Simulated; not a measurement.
Results of a calculation; reference values are marked as such.
Kr I, 36 electrons, occupied as [Kr]. Level of theory: Dirac Kohn-Sham, PBEsol, spin-unpolarised, spherical densities, finite nucleus; Fermi nuclear charge, rms radius 4.1884 fm (a radial shooting solver on a logarithmic mesh with Libxc functionals).

Unscreened Slater integrals over Kohn-Sham orbitals (cm^-1). Large and small components are both included.

integral          value
F0(4p3/2,4p3/2)  101590
F2(4p3/2,4p3/2)   52073
F0(4p3/2,4p1/2)  102830
G2(4p3/2,4p1/2)   52681
F0(4p3/2,4s1/2)  111820
G1(4p3/2,4s1/2)   72448
F0(4p3/2,3d5/2)  134470
F2(4p3/2,3d5/2)   26176
G1(4p3/2,3d5/2)  8429.9
G3(4p3/2,3d5/2)  7792.9
F0(4p1/2,4p1/2)  104120
F0(4p1/2,4s1/2)  113500
G1(4p1/2,4s1/2)   74538
F0(4p1/2,3d5/2)  137500
G3(4p1/2,3d5/2)  8258.2
F0(4s1/2,4s1/2)  125960
F0(4s1/2,3d5/2)  161710
G2(4s1/2,3d5/2)   13319
F0(3d5/2,3d5/2)  360810
F2(3d5/2,3d5/2)  173360
F4(3d5/2,3d5/2)  109190

Time and hardware: the run behind this took 0.09 s of wall time on one thread (processor not recorded).
